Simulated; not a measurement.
Consider the redistribution: `F[Si@H]1C[C@@H]1Cl` + `CBCO` → `C[Si@H]1C[C@H]1Cl` + `OCBF`.

Isolated molecules relaxed with PBE0-D4/def2-TZVP; ΔE leaves out vibrations. CCSD(T)/CBS is the MP2 limit (def2-TZVPP, def2-QZVPP) plus CCSD(T) − MP2 in def2-TZVPP, frozen cores. This one scheme is used for every species. DFT in def2-TZVPP. B3LYP here is the variant with VWN-RPA as its local correlation; programs differ in this. Each species was taken in one conformer, which may not be the lowest.

```csv
level,ΔE (kJ/mol),difference from CCSD(T)/CBS
PBE-D4,-28.2,-5.6
r2SCAN-D4,-23.3,-0.7
PBE0-D4,-27.0,-4.4
B3LYP-D4,-23.9,-1.3
ωB97X-V,-23.2,-0.6
ωB97M-V,-23.9,-1.3
B2PLYP,-22.3,0.3
PBE,-25.9,-3.3
r2SCAN,-22.6,0.0
PBE0,-24.9,-2.3
B3LYP,-20.3,2.3
HF/def2-TZVPP,-16.3,6.3
MP2/def2-TZVPP,-25.7,-3.1
SCS-MP2/def2-TZVPP,-23.1,-0.5
CCSD/def2-TZVPP,-23.3,-0.7
CCSD(T)/def2-TZVPP,-25.9,-3.3
HF/def2-QZVPP,-14.8,7.8
MP2/def2-QZVPP,-23.2,-0.6
SCS-MP2/def2-QZVPP,-20.7,1.9
HF/CBS(def2),-14.5,8.1
MP2/CBS(def2),-22.3,0.3
CCSD/CBS(def2),-20.0,2.6
CCSD(T)/CBS,-22.6,0
```

Largest T1 diagnostic among the species: 0.012.

In def2-TZVPP, CCSD(T) changes the Hartree–Fock value by −9.6 kJ/mol (the triples alone add −2.6 kJ/mol) and MP2 changes it by −9.4 kJ/mol. The D4 term adds −3.6 kJ/mol with B3LYP and −2.1 kJ/mol with PBE0; it sums over pairs of atoms, weighted by their polarisabilities, and B3LYP, whose exchange is more repulsive, gets the larger term.

CCSD(T)/CBS has its own doubt, a few kJ/mol and more with outer-core shells, so smaller differences from it don't rank the levels.

Wall-clock times of runs on species here (8 to 12 atoms): PBE-D4/def2-TZVPP single point (4 runs), 1.5 to 3.6 s each on 2 to 4 threads; wB97X-V/def2-TZVPP single point (4 runs), 4 to 9.5 s each on 2 to 4 threads; B97M-V/def2-TZVPP single point, 9.5 s on 2 threads; PBE0-D4/def2-TZVP vibrational analysis, 2 min on 2 threads. They ran on various AMD EPYC, Arm Neoverse and Intel Xeon processors. The hosts were shared with other jobs. The program was a development build.
